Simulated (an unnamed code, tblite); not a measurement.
Spin states of Ta(NEt)(OSiH3)3 (C₂H₁₄NO₃Si₃Ta), each relaxed with r2SCAN-D4/def2-SVP in the unnamed code. Electronic energies in the gas phase.

In the def2 sets Ta takes a core potential; there is no spin–orbit coupling. The xTB rows come from tblite. Correlated methods freeze 21 core orbitals; core or outer-core shells of Ta are correlated, in sets that lack core-valence functions. Single mean-field runs in def2-TZVP are fitted with def2-universal-jkfit.

Singlet geometry:

```xyz
24

Ta    0.552   -0.459   -0.633
N    -0.159    0.783    0.428
C    -0.778    1.728    1.299
C    -1.962    1.131    2.057
H    -0.032    2.111    2.023
H    -1.117    2.607    0.717
H    -2.422    1.879    2.722
H    -2.732    0.773    1.355
H    -1.637    0.275    2.670
O    -0.673   -1.943   -0.693
Si   -2.110   -2.683   -0.274
H    -2.059   -4.112   -0.695
H    -3.248   -2.004   -0.963
H    -2.313   -2.609    1.203
O     2.236   -0.995    0.133
Si    3.430   -0.981    1.298
H     4.743   -1.271    0.653
H     3.139   -2.027    2.323
H     3.489    0.358    1.959
O     0.790    0.315   -2.380
Si    0.728    1.514   -3.538
H    -0.061    1.026   -4.706
H     2.113    1.844   -3.980
H     0.081    2.739   -2.980
```

Triplet geometry:

```xyz
24

Ta    0.071    0.235   -0.639
N    -0.150    0.686    1.269
C     0.168    0.601    2.636
C    -0.283   -0.772    3.173
H     1.257    0.712    2.822
H    -0.356    1.391    3.211
H    -0.062   -0.837    4.249
H    -1.366   -0.908    3.026
H     0.244   -1.587    2.652
O    -0.962   -1.374   -0.368
Si   -2.233   -2.409   -0.085
H    -2.670   -3.039   -1.365
H    -3.384   -1.668    0.515
H    -1.793   -3.474    0.864
O     1.246   -0.488   -1.996
Si    2.500   -1.148   -2.861
H     2.630   -0.446   -4.172
H     2.243   -2.600   -3.107
H     3.783   -1.007   -2.106
O     0.200    2.085   -1.156
Si   -0.186    3.656   -1.552
H    -1.568    3.717   -2.113
H     0.782    4.163   -2.567
H    -0.111    4.511   -0.330
```

Only these spin states were relaxed.

```csv
level,triplet − singlet (kJ/mol),lowest of these
GFN1-xTB,287.4,singlet
GFN2-xTB,180.7,singlet
LDA (SPW92)/def2-TZVP,312.0,singlet
PBE-D4/def2-TZVP,287.7,singlet
BLYP-D4/def2-TZVP,277.6,singlet
r2SCAN-D4/def2-TZVP,270.8,singlet
PBE0-D4/def2-TZVP,281.5,singlet
ωB97M-V/def2-TZVP,287.9,singlet
RPA@PBE/def2-TZVP,296.5,singlet
```

```
  state  donor atoms  mean metal–ligand distance (Å)  range (Å)  Mulliken spin on the metal (PBE0)
singlet            4                           1.889  1.78–1.93                                  0
triplet            4                           1.941  1.93–1.97                               1.02
```

⟨S²⟩ at PBE0-D4/def2-TZVP: singlet 0.00 (pure 0.00), triplet 2.01 (pure 2.00).

Change of the triplet − singlet gap on mixing in exact exchange, in kJ/mol: PBE to PBE0 (25 % exact exchange) -6.2.

The xTB methods have no spin-polarisation term.

Run times (inputs of 24 atoms), on AMD EPYC 7R13: BLYP-D4/def2-TZVP single point in the unnamed code (2 runs), 4.2 to 5.5 s each on one NVIDIA H100 GPU, with 2 threads; PBE0-D4/def2-TZVP single point in the unnamed code (2 runs), 4.8 to 5.5 s each on one NVIDIA H100 GPU, with 2 threads; r2SCAN-D4/def2-TZVP single point in the unnamed code (2 runs), 8.5 s each on one NVIDIA H100 GPU, with 2 threads; wB97M-V/def2-TZVP single point in the unnamed code (2 runs), 8.5 to 12 s each on one NVIDIA H100 GPU, with 2 threads; r2SCAN-D4/def2-SVP relaxation in the unnamed code (2 runs), 81 s to 2.2 min each on one NVIDIA H100 GPU, with 2 threads. The hosts and some GPUs were shared with other jobs. The unnamed code was a development build.
